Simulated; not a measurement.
`C=C(F)C(F)(F)F` and `FCC(F)(F)F` differ in one atom or group.

PBE0-D4/def2-TZVP geometries, multiplicity 1.

```tsv
property	`C=C(F)C(F)(F)F`
HOMO energy (ωB97M-V/def2-TZVPP) / eV	-10.85
size of the dipole moment (ωB97M-V/def2-TZVPP) / D	2.10
HOMO energy (B3LYP/def2-TZVPP) / eV	-8.33
HOMO energy (PBE0/def2-TZVPP) / eV	-8.55
LUMO energy (PBE0/def2-TZVPP) / eV	-0.72
LUMO energy (B3LYP/def2-TZVPP) / eV	-0.99
```

(1) What does the change do to each property? (An estimate is asked.)

## Answers

(1) The program gave:
| property | `FCC(F)(F)F` | shift |
| --- | --- | --- |
| HOMO energy (ωB97M-V/def2-TZVPP) / eV | -12.93 | -2.08 |
| size of the dipole moment (ωB97M-V/def2-TZVPP) / D | 1.97 | -0.13 |
| HOMO energy (B3LYP/def2-TZVPP) / eV | -10.27 | -1.94 |
| HOMO energy (PBE0/def2-TZVPP) / eV | -10.49 | -1.94 |
| LUMO energy (PBE0/def2-TZVPP) / eV | 1.24 | 1.96 |
| LUMO energy (B3LYP/def2-TZVPP) / eV | 0.87 | 1.86 |

With PBE0 the HOMO falls by 1.94 eV and the LUMO rises by 1.96 eV, so the gap widens by about 3.90 eV. PBE moves the HOMO by -1.40 eV and ωB97M-V by -2.08 eV. The zero-point energy changes by -11.0 kJ/mol with -3 modes. Dipoles are sizes alone; their direction can turn.

B3LYP here is the variant with VWN-RPA as its local correlation; programs differ in this.

Positive LUMOs are unbound, so they and the gaps depend on the basis.

Wall times of runs on species here (8 to 9 atoms): PBE0-D4/def2-TZVPP single point (2 runs), 1.9 to 2.5 s each; B97M-V/def2-TZVPP single point (2 runs), 6 to 7 s each; wB97M-V/def2-TZVPP single point (2 runs), 7.5 to 8 s each; PBE0-D4/def2-TZVP relaxation (2 runs), 12 to 22 s each; PBE0-D4/def2-TZVP vibrational analysis (2 runs), 81 s to 1.9 min each. They ran on 4 threads (processor not recorded). The program was a development build.
